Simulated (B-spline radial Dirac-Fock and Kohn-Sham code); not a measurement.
**Elastic scattering of 339 eV electrons by the Rg atom**

Level of theory: relativistic (Dirac) partial waves in the static field of the Dirac-Fock atom with Furness-McCarthy exchange, without polarisation or absorption potentials; a B-spline atomic structure program.

```
θ (°)  dσ/dΩ (a₀²/sr)  Sherman function
    0            91.0             0.000
   10            33.5            -0.002
   20            1.29            -0.134
   30            1.65             0.032
   40            1.57             0.142
   50           0.161             0.542
   60           0.257            -0.565
   70           0.641            -0.336
   80           0.339            -0.307
   90           0.119             0.344
  100           0.194             0.499
  110           0.106             0.469
  120          0.0627            -0.577
  130           0.341            -0.245
  140           0.402            -0.163
  150          0.0627            -0.216
  160           0.246             0.096
  170            1.30             0.019
  180            1.98             0.000
```

The total elastic cross section is 13.4 a₀², the first transport cross section 3.79 a₀² and the second, weighted with (3/2) sin²θ, 4.37 a₀². The mean deflection is ⟨1 − cos θ⟩ = 0.282, and 11 % of the collisions scatter beyond 90°.

On this grid of angles the cross section has minima near 20°, 50°, 90°, 120°, 150°, from interference among the few low partial waves with large phase shifts.

Phase shifts modulo π (rad) for κ = −1 to −5: -0.688, -0.264, 0.313, 0.563, 0.403.

Values without a named source are computed, but for edge energies of neutral atoms, which are taken from tables.
